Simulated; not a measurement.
Correlation energies from several functionals, in hartree. Species: Kr [Kr]; Sr [Kr] 5s2; Te4+ [Kr] 4d10 5s2; N [He] 2s2 2p3; Re [Xe] 4f14 5d5 6s2. Calculated with a radial shooting solver on a logarithmic mesh with Libxc functionals: non-relativistic Kohn-Sham, exchange-only B88, spin-polarised, spherical densities, point nucleus. Every spin shell is full or empty, so the densities are truly spherical. Functionals are evaluated on that one density, not self-consistently.

functional       Kr       Sr     Te4+         N       Re
PW92        -3.2670  -3.4394  -4.7778  -0.42560  -7.6632
VWN5        -3.2816  -3.4545  -4.7986  -0.42801  -7.6955
PZ          -3.2652  -3.4378  -4.7769  -0.42003  -7.6630
Wigner      -1.9078  -1.9964  -2.5931  -0.26691  -3.9428
Chachiyo    -3.2194  -3.3907  -4.7180  -0.41197  -7.5729
PBE         -1.7615  -1.8465  -2.6442  -0.17758  -4.4709
PBEsol      -2.0118  -2.1116  -2.9916  -0.21375  -5.0164
LYP         -1.7487  -1.8341  -2.5129  -0.19205  -3.9884
AM05        -3.0188  -3.1789  -4.4551  -0.37924  -7.2115
OP (B88)    -1.6878  -1.7650  -2.4455  -0.19274  -3.8954
TPSS        -1.7651  -1.8509  -2.6469  -0.18254  -4.4677
SCAN        -1.7585  -1.8548  -2.6393  -0.18004  -4.5347
r2SCAN      -1.7726  -1.8704  -2.6547  -0.18109  -4.5520

Timing: 5 timed runs behind this needed 0.15 to 0.41 s of wall time each (median 0.28 s), on one thread (processor not recorded).
